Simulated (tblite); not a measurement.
C₅H₁₃BSi₂.
Atom-mapped SMILES: `[CH3:1][B:2]([CH3:3])[C:4]([SiH3:5])=[C:6]=[CH:7][SiH3:8]` (hydrogens: H9, H10, H11 on C1; H12, H13, H14 on C3; H15, H16, H17 on Si5; H18 on C7; H19, H20, H21 on Si8)

Computed with GFN2-xTB (tblite), gas phase: L-BFGS steps from a force-field or distance-geometry start until the largest atomic force falls under 0.01 eV/Å.

Step 29: E = -597.1999 eV
```
atom  x, y, z in Å  |  force x, y, z in eV/Å
C1     -0.6240   -0.3351   -1.8195   -0.095   0.001   0.016
B2     -1.1403    0.3597   -0.4852    0.137   0.101  -0.110
C3     -2.3944    1.3199   -0.4699    0.025  -0.107  -0.031
C4     -0.2989    0.2076    0.8131    0.070  -0.008  -0.070
Si5    -0.6336    1.2686    2.3537    0.090  -0.270  -0.215
C6      0.6606   -0.6836    0.7674    0.008   0.009   0.110
C7      1.5655   -1.6014    0.6068   -0.114   0.114  -0.071
Si8     3.0271   -1.4352   -0.5755   -0.033   0.102   0.247
H9     -1.2752   -0.1830   -2.6769   -0.042   0.055  -0.010
H10    -0.5119   -1.4128   -1.6965    0.055   0.047   0.051
H11     0.3645    0.0427   -2.0939   -0.101  -0.048   0.071
H12    -3.1257    0.9803    0.2614   -0.013   0.066   0.063
H13    -2.9078    1.3946   -1.4246    0.012   0.037  -0.045
H14    -2.0931    2.3243   -0.1693   -0.079  -0.055  -0.008
H15    -0.5975    2.6999    2.0601    0.044   0.081  -0.065
H16    -1.9720    0.9209    2.8341   -0.083  -0.009   0.055
H17     0.3508    0.9422    3.3781    0.109  -0.009   0.102
H18     1.3609   -2.5878    1.0043    0.106  -0.014  -0.029
H19     4.2161   -2.1078   -0.0509   -0.029  -0.147   0.065
H20     3.4162   -0.0419   -0.7847   -0.125   0.086  -0.033
H21     2.6041   -2.0551   -1.8324    0.059  -0.033  -0.093
```

Step 30: E = -597.2171 eV
```
atom  x, y, z in Å  |  force x, y, z in eV/Å
C1     -0.6277   -0.3328   -1.8160   -0.067  -0.008  -0.039
B2     -1.1360    0.3762   -0.4920    0.187   0.006   0.066
C3     -2.3985    1.3226   -0.4686    0.019  -0.067  -0.022
C4     -0.2915    0.2094    0.8082   -0.002  -0.020  -0.033
Si5    -0.6257    1.2647    2.3502    0.061  -0.073  -0.083
C6      0.6530   -0.6986    0.7773    0.019   0.068  -0.087
C7      1.5475   -1.6197    0.5774   -0.153   0.078   0.055
Si8     3.0318   -1.4321   -0.5704   -0.072   0.096   0.194
H9     -1.2816   -0.1918   -2.6713   -0.076   0.056  -0.059
H10    -0.5128   -1.4077   -1.6795    0.035   0.012   0.060
H11     0.3593    0.0357   -2.1021   -0.056  -0.009   0.067
H12    -3.1225    0.9762    0.2678    0.001   0.057   0.032
H13    -2.9141    1.3883   -1.4229   -0.008   0.041  -0.035
H14    -2.1132    2.3327   -0.1703   -0.058  -0.068  -0.013
H15    -0.5828    2.7014    2.0288    0.033  -0.104   0.000
H16    -1.9688    0.9387    2.8592    0.064   0.008  -0.028
H17     0.3649    0.9512    3.3838    0.014   0.015  -0.011
H18     1.3399   -2.6088    0.9675    0.116  -0.032  -0.056
H19     4.2136   -2.1062   -0.0377    0.020  -0.128   0.109
H20     3.3843   -0.0245   -0.7439   -0.090   0.064  -0.050
H21     2.6721   -2.0578   -1.8459    0.013   0.007  -0.068
```

Q: Estimate the geometry and energy of step 31. (The exact step hangs on the optimiser's Hessian estimate; all steps are aligned on step 30, rigid shifts and turns removed.)

A: E = -597.2227 eV, largest force 0.153 eV/Å
```
atom  x, y, z in Å  |  force x, y, z in eV/Å
C1     -0.6304   -0.3316   -1.8158   -0.046  -0.013  -0.050
B2     -1.1323    0.3812   -0.4932    0.129  -0.003   0.066
C3     -2.3992    1.3226   -0.4693    0.010  -0.045  -0.015
C4     -0.2866    0.2122    0.8055   -0.056  -0.012  -0.022
Si5    -0.6232    1.2604    2.3480    0.049   0.013  -0.004
C6      0.6517   -0.7012    0.7809    0.011   0.073  -0.128
C7      1.5421   -1.6226    0.5722   -0.086   0.020   0.075
Si8     3.0323   -1.4273   -0.5655   -0.066   0.034   0.134
H9     -1.2839   -0.1937   -2.6718   -0.081   0.057  -0.051
H10    -0.5133   -1.4053   -1.6755    0.024  -0.008   0.062
H11     0.3565    0.0341   -2.1030   -0.028   0.008   0.049
H12    -3.1227    0.9769    0.2686    0.010   0.041   0.023
H13    -2.9167    1.3879   -1.4232    0.005   0.027  -0.021
H14    -2.1193    2.3341   -0.1712   -0.043  -0.060  -0.014
H15    -0.5780    2.6985    2.0208    0.028  -0.142   0.017
H16    -1.9681    0.9413    2.8648    0.109   0.009  -0.055
H17     0.3690    0.9522    3.3855   -0.017   0.017  -0.047
H18     1.3419   -2.6136    0.9608    0.096  -0.029  -0.058
H19     4.2086   -2.1136   -0.0340    0.018  -0.087   0.119
H20     3.3723   -0.0177   -0.7390   -0.066   0.067  -0.041
H21     2.6906   -2.0579   -1.8462   -0.001   0.032  -0.039
```

The energy changes by -0.0056 eV. The first-order estimate −F·Δx gives -0.0074 eV and the mean of the old and new forces, exact on a quadratic surface, -0.0056 eV. The step makes an angle of 67° with the force vector and moves no atom by more than 0.018 Å.

What follows is the cost of the whole relaxation. On an Arm Neoverse V1 with one thread, shared host, this took 1.7 s.
